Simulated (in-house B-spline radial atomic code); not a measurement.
Spin-orbit splittings of orbital energies (j = l + 1/2 less j = l - 1/2) and ratios of mean radii (lower j over upper j) along the 36-electron series, configuration [Ar] 3d10 4s2 4p6. Computed with a B-spline radial code for spherical atoms: Dirac-Hartree-Fock, average of the configuration, finite nuclei.

| ion | Z | splitting of 3d (eV) | radius ratio of 3d | splitting of 3p (eV) | radius ratio of 3p | splitting of 4p (eV) | radius ratio of 4p |
| --- | --- | --- | --- | --- | --- | --- | --- |
| Eu27+ | 63 | 29.876 | 0.9831 | 138.39 | 0.95146 | 38.9 | 0.96513 |
| Gd28+ | 64 | 32.335 | 0.98256 | 149.56 | 0.9499 | 42.481 | 0.96405 |
| Tb29+ | 65 | ? | ? | ? | ? | ? | ? |
| Dy30+ | 66 | 37.709 | 0.98145 | 174.06 | 0.94666 | 50.4 | 0.96179 |
| Ho31+ | 67 | 40.636 | 0.98088 | 187.46 | 0.94499 | 54.765 | 0.96062 |
| Er32+ | 68 | 43.732 | 0.9803 | 201.69 | 0.94329 | 59.418 | 0.95942 |
| Tm33+ | 69 | ? | ? | ? | ? | ? | ? |
| Yb34+ | 70 | 50.457 | 0.9791 | 232.75 | 0.93976 | 69.65 | 0.95694 |
| Lu35+ | 71 | 54.099 | 0.97849 | 249.68 | 0.93793 | 75.26 | 0.95565 |
| Hf36+ | 72 | 57.937 | 0.97787 | 267.59 | 0.93607 | 81.221 | 0.95433 |
| Ta37+ | 73 | 61.979 | 0.97723 | 286.55 | 0.93417 | 87.55 | 0.95299 |
| W38+ | 74 | 66.23 | 0.97659 | 306.59 | 0.93222 | 94.265 | 0.95161 |
| Re39+ | 75 | 70.7 | 0.97593 | 327.76 | 0.93024 | 101.39 | 0.9502 |
| Os40+ | 76 | 75.395 | 0.97527 | 350.13 | 0.92821 | 108.93 | 0.94876 |
| Ir41+ | 77 | 80.323 | 0.97459 | 373.75 | 0.92613 | 116.92 | 0.94728 |
| Pt42+ | 78 | 85.492 | 0.9739 | 398.67 | 0.92401 | 125.38 | 0.94577 |
| Au43+ | 79 | 90.911 | 0.97321 | 424.96 | 0.92185 | 134.33 | 0.94423 |
| Hg44+ | 80 | 96.587 | 0.9725 | 452.69 | 0.91964 | 143.78 | 0.94265 |
| Tl45+ | 81 | 102.53 | 0.97178 | 481.91 | 0.91737 | 153.78 | 0.94103 |
| Pb46+ | 82 | ? | ? | ? | ? | ? | ? |
| Bi47+ | 83 | 115.24 | 0.97031 | 545.15 | 0.9127 | 175.49 | 0.93769 |
| Po48+ | 84 | 122.04 | 0.96956 | 579.32 | 0.91029 | 187.26 | 0.93596 |
| At49+ | 85 | 129.13 | 0.9688 | 615.29 | 0.90782 | 199.68 | 0.93419 |
| Rn50+ | 86 | 136.53 | 0.96803 | 653.15 | 0.90531 | 212.77 | 0.93238 |
| Fr51+ | 87 | 144.25 | 0.96725 | 693 | 0.90273 | 226.58 | 0.93053 |
| Ra52+ | 88 | 152.31 | 0.96645 | 734.92 | 0.9001 | 241.14 | 0.92863 |

Fill in the row of Tb29+.

splitting of 3d (eV): 34.944; radius ratio of 3d: 0.98201; splitting of 3p (eV): 161.44; radius ratio of 3p: 0.9483; splitting of 4p (eV): 46.31; radius ratio of 4p: 0.96293.

Fill in the row of Tm33+.

splitting of 3d (eV): 47.003; radius ratio of 3d: 0.97971; splitting of 3p (eV): 216.77; radius ratio of 3p: 0.94154; splitting of 4p (eV): 64.375; radius ratio of 4p: 0.95819.

Fill in the row of Pb46+.

splitting of 3d (eV): 108.75; radius ratio of 3d: 0.97105; splitting of 3p (eV): 512.71; radius ratio of 3p: 0.91506; splitting of 4p (eV): 164.34; radius ratio of 4p: 0.93938.

With what power of Z does the column «splitting of 3p (eV)» change over this range?

A fit of the logarithm of its size against log Z from Z = 63 to 88 has slope 4.99. An unscreened hydrogenic electron would give 4 at low Z; screening and relativity both raise the apparent power.

Run times: 26 timed runs behind this needed 0.39 to 1.1 s of wall time each (median 0.58 s), on one thread (processor not recorded).
